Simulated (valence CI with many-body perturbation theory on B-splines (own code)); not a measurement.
The numbers below are computed, except where a source is named.
# Basis-set convergence for Rg⁴⁰⁺

Level of theory: configuration interaction combined with many-body perturbation theory (CI+MBPT): three valence electrons over a frozen Dirac-Fock core [Xe] 4f14, a basis of 7 s, 7 p, 8 d, 6 f, 4 g, 1 h functions for each j, with the one-electron correlation potential Σ1 (screened to all orders), the two-electron term Σ2, the three-electron term Σ3, Breit, model QED; selected single and double excitations, second order for the rest, scaled by the run's own slope (own B-spline code, finite nucleus).

The last digits are not significant, and no measured levels were compared; by estimate large intervals hold to a few tenths of a per cent, small ones and those within an open d or f shell to about a per cent. Only levels of the ground parity were solved; by the run's estimate the other parity begins above the list, which can be wrong where configurations are misplaced. The start configuration was taken from a lighter ion of the sequence.

The reference run has the lowest level (5d3/2^3) J=3/2 and an ionisation energy of 1474.11 eV. Its largest variational space holds 4709 state functions.

Levels are named by their leading jj configuration (3d3/2^4 stands for four electrons in 3d with j = 3/2), which in mixed levels can hold well under half, so a name can repeat and another be missing. Letters in brackets count levels of one name in rising energy.

Changed runs:
A. basis 6 s, 6 p, 5 d, 5 f, 1 g
B. basis 5 s, 5 p, 4 d, 4 f

Excitation energies of the reference run in cm⁻¹, and shifts in cm⁻¹:

```
                    Level  Reference      A      B
(5d3/2^2 5d5/2) J=5/2 [a]     287493   -193   -626
    (5d3/2^2 5d5/2) J=3/2     300828   -164   -219
    (5d3/2^2 5d5/2) J=1/2     315324   -102   +151
    (5d3/2^2 5d5/2) J=9/2     315351    -20   +355
    (5d3/2^2 5d5/2) J=7/2     315851    -48   +200
(5d3/2^2 5d5/2) J=5/2 [b]     376316    +97  +1014
(5d3/2 5d5/2^2) J=7/2 [a]     597891   -208   -540
    (5d3/2 5d5/2^2) J=9/2     612300   -151   -148
(5d3/2 5d5/2^2) J=3/2 [a]     621770   -118   -136
    (5d3/2 5d5/2^2) J=1/2     629503    -83   +308
(5d3/2 5d5/2^2) J=5/2 [a]     630260   -144    +28
   (5d3/2 5d5/2^2) J=11/2     636815    -28   +648
   Ionisation energy (eV)    1474.11  -0.05  -0.14
```

Cost: 3 timed runs behind this needed 52 to 62 s of wall time each, on one thread of Arm Neoverse V1. The hosts were shared with other jobs, which can slow a run.
